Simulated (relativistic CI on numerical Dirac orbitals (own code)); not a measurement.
Fm III: q coefficients and field-shift factors

These numbers are calculated, not measured: Dirac-Coulomb-Breit CI, separate exchange-only KLI orbitals for each configuration, valence Slater integrals scaled by 0.85, P86 correlation energy added to each configuration, derivatives by finite differences, QED left out (own radial code, finite nucleus).

Configuration list (outside the closed core [Xe] 4f14 5d10 6s2): 5f12 6p6, 5f11 6p6 7s, 5f11 6p6 6d, 5f11 6p6 7p, 5f10 6p6 7s2, 5f14 6p4, 5f13 6p5. Levels of other configurations are missing.

With x = (α/α₀)² − 1 an excitation energy changes as ω = ω₀ + qx; K = 2q/ω₀ is the relative enhancement. Terms are leading LS components, so labels can repeat. The field-shift factor is F = δν/δ⟨r²⟩ for the transition from the lowest level.

Lowest level 5f12 6p6 3H_6.

| Level | ω₀ (cm⁻¹) | q (cm⁻¹) | K | F (GHz/fm²) |
| --- | --- | --- | --- | --- |
| 5f12 6p6 3F_4 | 3053.7 | -1092 | -0.715 | 0.631 |
| 5f12 6p6 1D_2 | 12539.0 | -581.2 | -0.0927 | 3.38 |
| 5f12 6p6 3H_5 | 13041.4 | 9986 | 1.53 | 6.22 |
| 5f11 6p6 7s 5I°_8 | 15902.8 | -111200 | -14 | 299 |
| 5f12 6p6 3F_4 | 16295.9 | 9782 | 1.2 | 7.07 |
| 5f12 6p6 3F_3 | 17331.9 | 9427 | 1.09 | 7.21 |
| 5f11 6p6 7s 3I°_7 | 17474.0 | -110000 | -12.6 | 294 |
| 5f11 6p6 6d 5G°_6 | 22026.9 | -66200 | -6.01 | 89.2 |
| 5f11 6p6 6d 5H°_7 | 23631.0 | -63090 | -5.34 | 79.5 |
| 5f11 6p6 6d 3L°_9 | 25045.5 | -62890 | -5.02 | 77.3 |
| 5f11 6p6 7s 3G°_5 | 25482.8 | -112900 | -8.86 | 299 |
| 5f11 6p6 7s 3F°_4 | 26305.4 | -112000 | -8.52 | 295 |
| 5f11 6p6 6d 5I°_8 | 26348.3 | -62620 | -4.75 | 78.7 |

Correlation outside the listed configurations is missing or only estimated: errors of thousands of cm⁻¹ between configurations and terms are usual at this charge. Rates and lifetimes follow the computed energies and can be off by large factors. The fine structure of a lone outer electron comes out too small, for d and f at times inverted, and misplaced configurations move strength between like terms.
